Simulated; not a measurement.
## Worked example: the barrier

An elementary step of CH$_{5}$BS$_{2}$, singlet (CH₅BS₂ ([CH3][B]([SH])[SH]) → CH₃BS ([CH3][B][S]) + H₂S; bonds formed: S2–H4; bonds broken: B1–S2, S3–H4). “Start” is the structure reached by relaxing down from the saddle towards the reactants; PBE0-D4/def2-TZVP structures. The saddle:

```xyz
9
angstrom
B -0.3638 -0.2979 -0.1662
S 0.7229 0.7564 -1.5682
S -1.8025 -0.7305 -0.9907
H -0.6036 0.3252 -2.0528
C 0.3055 -0.4730 1.2239
H 0.2949 1.9679 -1.1700
H 1.2575 -1.0072 1.1376
H -0.3439 -1.0333 1.8986
H 0.5331 0.4923 1.6879
```

Basis: def2-TZVPP and def2-QZVPP; cores frozen in the correlated methods.

Energies in eV:

| quantity | saddle | start |
| --- | --- | --- |
| Hartree–Fock, triple zeta (X = 3) | -23416.88633 | -23419.35185 |
| Hartree–Fock, quadruple zeta (X = 4) | -23417.57102 | -23420.03543 |
| MP2 correlation, X = 3 | -17.86395 | -17.27244 |
| MP2 correlation, X = 4 | -19.21078 | -18.60254 |
| CCSD(T) correlation, X = 3 | -20.08983 | -19.56608 |

(1) Work out the barrier at the basis limit: extrapolate Hartree–Fock as E(X) = E∞ + A exp(−7.88 √X) and the MP2 correlation as E(X) = E∞ + B X^−2.97 (the exponents that Neese and Valeev fitted for def2-TZVPP and QZVPP), then add CCSD(T) − MP2 in triple zeta.

T1 diagnostic: at most 0.017.

## Answers

(1) Each step is linear, so take the differences first (saddle − start): Hartree–Fock 2.46552 (X = 3) and 2.46441 (X = 4); MP2 correlation -0.59151 and -0.60824; CCSD(T) correlation -0.52375.
Two points give E∞ = E(4) + w [E(4) − E(3)], with w = 1/(exp(7.88 (2 − √3)) − 1) = 0.1377 for Hartree–Fock and w = 1/((4/3)^2.97 − 1) = 0.7407 for the correlation.
Hartree–Fock: 2.46441 + 0.1377 × (-0.00111) = 2.4643 eV.
MP2 correlation: -0.60824 + 0.7407 × (-0.01673) = -0.6206 eV.
CCSD(T) − MP2: -0.52375 − (-0.59151) = 0.0678 eV.
Sum: 2.4643 + (-0.6206) + 0.0678 = 1.9115 eV, or 44.08 kcal/mol. Plain CCSD(T) in triple zeta gives 1.9418 eV, so the larger basis shifts the result by -0.0303 eV.

Labels in which every atom is bracketed show which atoms are joined, not bond orders.

For scale, one of the runs: CCSD(T)/def2-TZVPP, 216 basis functions, launched by `dft run in.yaml --threads 4 --pin off --events-out ev --progress --plain --max-ram 9574MiB`. Time: 38 s of wall clock on 4 CPU threads of an Arm Neoverse V2; the host was shared. Peak host memory: 3 GiB.
